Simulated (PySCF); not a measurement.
CH5N2S, charge +1, quintet, at a GFN2-xTB geometry of the parent state (a higher spin typed on purpose: for a closed-shell molecule this is an excited state); MP2/STO-3G in PySCF.

Input for PySCF:
```python
from pyscf import gto, scf, mp

mol = gto.M(
    atom='''
N     1.13272355   -1.07190807   -0.25474547
C     0.11655556   -0.23660274   -0.05111200
N    -1.24763856   -0.93480136   -0.13643960
S     0.10764279    1.34012233    0.26005663
H     1.04219021   -2.05795163   -0.44565705
H     2.06805560   -0.69319618   -0.21595456
H    -1.95790376   -0.20395163    0.03487192
H    -1.35329073   -1.67200907    0.57652211
H    -1.41626422   -1.34826633   -1.06572110
''',
    basis='sto-3g',
    charge=1,
    spin=4,
    verbose=4,
)

mf = scf.UHF(mol)
mf.kernel()

pt = mp.MP2(mf)
pt.kernel()
print('E(MP2) = %.10f' % pt.e_tot)
```

Output, abridged:

```
PySCF version 2.14.0

[INPUT] verbose = 4
[INPUT] num. atoms = 9
[INPUT] num. electrons = 40
[INPUT] charge = 1
[INPUT] spin (= nelec alpha-beta = 2S) = 4
[INPUT] symmetry False subgroup None
[INPUT] Mole.unit = angstrom
[INPUT] Symbol           X                Y                Z      unit          X                Y                Z       unit  Magmom
[INPUT]  1 N      1.132723550000  -1.071908070000  -0.254745470000 AA    2.140537284345  -2.025612683011  -0.481399169774 Bohr   0.0
[INPUT]  2 C      0.116555560000  -0.236602740000  -0.051112000000 AA    0.220258086695  -0.447114378922  -0.096587681679 Bohr   0.0
[INPUT]  3 N     -1.247638560000  -0.934801360000  -0.136439600000 AA   -2.357695180847  -1.766518551271  -0.257833476545 Bohr   0.0
[INPUT]  4 S      0.107642790000   1.340122330000   0.260056630000 AA    0.203415392384   2.532464177114   0.491435807577 Bohr   0.0
[INPUT]  5 H      1.042190210000  -2.057951630000  -0.445657050000 AA    1.969454066603  -3.888964958302  -0.842169769982 Bohr   0.0
[INPUT]  6 H      2.068055600000  -0.693196180000  -0.215954560000 AA    3.908058694373  -1.309950930795  -0.408094973751 Bohr   0.0
[INPUT]  7 H     -1.957903760000  -0.203951630000   0.034871920000 AA   -3.699901884656  -0.385412723359   0.065898378238 Bohr   0.0
[INPUT]  8 H     -1.353290730000  -1.672009070000   0.576522110000 AA   -2.557348846613  -3.159639220089   1.089468892656 Bohr   0.0
[INPUT]  9 H     -1.416264220000  -1.348266330000  -1.065721100000 AA   -2.676351495821  -2.547854106672  -2.013921004170 Bohr   0.0

nuclear repulsion = 165.978657776492
number of shells = 19
number of NR pGTOs = 87
number of NR cGTOs = 29
basis = sto-3g
ecp = {}

******** <class 'pyscf.scf.uhf.UHF'> ********
method = UHF
initial guess = minao
damping factor = 0
level_shift factor = 0
DIIS = <class 'pyscf.scf.diis.CDIIS'>
diis_start_cycle = 1
diis_space = 8
diis_damp = 0
SCF conv_tol = 1e-09
SCF conv_tol_grad = None
SCF max_cycles = 50
direct_scf = True
direct_scf_tol = 1e-13
number electrons alpha = 22  beta = 18
Set gradient conv threshold to 3.16228e-05
init E= -541.60433213256

cycle= 1 E= -540.29870873067  delta_E= 1.31  |g|= 0.182  |ddm|= 3.94

cycle= 2 E= -540.342858309285  delta_E= -0.0441  |g|= 0.0768  |ddm|= 0.548
cycle= 3 E= -540.356554769431  delta_E= -0.0137  |g|= 0.0416  |ddm|= 0.483
cycle= 4 E= -540.363171006016  delta_E= -0.00662  |g|= 0.0338  |ddm|= 0.316
cycle= 5 E= -540.36855715084  delta_E= -0.00539  |g|= 0.0227  |ddm|= 0.333
cycle= 6 E= -540.371594653164  delta_E= -0.00304  |g|= 0.0123  |ddm|= 0.251
cycle= 7 E= -540.372525500503  delta_E= -0.000931  |g|= 0.00514  |ddm|= 0.172
cycle= 8 E= -540.372643094784  delta_E= -0.000118  |g|= 0.00345  |ddm|= 0.0578
cycle= 9 E= -540.372710782165  delta_E= -6.77e-05  |g|= 0.00219  |ddm|= 0.0548
cycle= 10 E= -540.372747878353  delta_E= -3.71e-05  |g|= 0.00117  |ddm|= 0.051
cycle= 11 E= -540.372757885305  delta_E= -1e-05  |g|= 0.000543  |ddm|= 0.0307
cycle= 12 E= -540.372759490011  delta_E= -1.6e-06  |g|= 0.000341  |ddm|= 0.0145
cycle= 13 E= -540.372759824516  delta_E= -3.35e-07  |g|= 0.000104  |ddm|= 0.00475
cycle= 14 E= -540.372759855806  delta_E= -3.13e-08  |g|= 3.07e-05  |ddm|= 0.00139
cycle= 15 E= -540.372759858227  delta_E= -2.42e-09  |g|= 1.31e-05  |ddm|= 0.000384
cycle= 16 E= -540.372759858578  delta_E= -3.51e-10  |g|= 5.6e-06  |ddm|= 5.42e-05
Extra cycle  E= -540.372759858624  delta_E= -4.66e-11  |g|= 3.61e-06  |ddm|= 1.72e-05
converged SCF energy = -540.372759858624  <S^2> = 6.0104631  2S+1 = 5.0041835

******** <class 'pyscf.mp.ump2.UMP2'> ********
nocc = (np.int64(22), np.int64(18)), nmo = (29, 29)
E(UMP2) = -540.511020990334  E_corr = -0.138261131709472
E(SCS-UMP2) = -540.520371006792  E_corr = -0.147611148167302
E_corr(same-spin) = -0.0211179344816133
E_corr(oppo-spin) = -0.117143197227859
E(MP2) = -540.5110209903
```
